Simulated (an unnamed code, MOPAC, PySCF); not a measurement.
Complex: PH3 (SMILES P) (first 4 atoms) with HI (SMILES I); geometry from B3LYP-D3(BJ)/def2-TZVP, rigid monomers moved along the line of their centres of mass till P1···H6 is 2.97 Å.
(charge 0, multiplicity 1):
```xyz
6

P     -0.4959    -0.5533     0.4139
H     -1.8481    -0.6696     0.0101
H     -0.1615     0.3996    -0.5789
H     -0.0545    -1.6663    -0.3421
I      0.6472     0.0208     4.8308
H      0.2464    -0.1836     3.2634
```

Counterpoise-corrected where a basis set is named; no monomer relaxation. Rows marked so take none.

Correlated levels freeze the cores. Filled d and f shells under p-block atoms count as core. CBS: X⁻³ extrapolation of the correlation energy, Hartree–Fock from the larger set. Rows in 3-21G, LANL2DZ, STO-3G carry no dispersion term and start afresh at each structure; the Pople sets are all-electron and without relativity. LANL2DZ brings its own core potentials from Na on. The state reached by AM1, PM3, PM6, PM7 isn't checked; PM7 holds dispersion and hydrogen-bond terms.

Run with the unnamed code; MOPAC for AM1, PM3, PM6, PM7 (differences of heats of formation); PySCF for 3-21G rows, LANL2DZ rows, STO-3G rows, the dispersion terms. Each number belongs to the level named beside it. In def2 rows elements past Kr take small-core potentials, without spin–orbit coupling.

Other levels give for the interaction energy: PBE/def2-TZVPPD -2.06; B3LYP/def2-TZVPPD -1.25; B3LYP-D3(BJ)/def2-TZVPPD -2.35; wB97M-V/def2-TZVPPD -1.85; MP2/CBS(def2-TZVPPD, def2-QZVPPD) + ΔCCSD(T)/def2-TZVPPD -1.96 kcal/mol.

Common cheap choices:

| level | interaction energy (kcal/mol) |
|---|---|
| AM1 | -0.38 |
| PM3 | -1.88 |
| PM6 | -1.80 |
| PM7 | -1.49 |
| HF/STO-3G (no counterpoise) | -1.30 |
| HF/3-21G (no counterpoise) | -1.49 |
| B3LYP/3-21G (no counterpoise) | -2.55 |
| B3LYP/LANL2DZ (no counterpoise) | -2.32 |
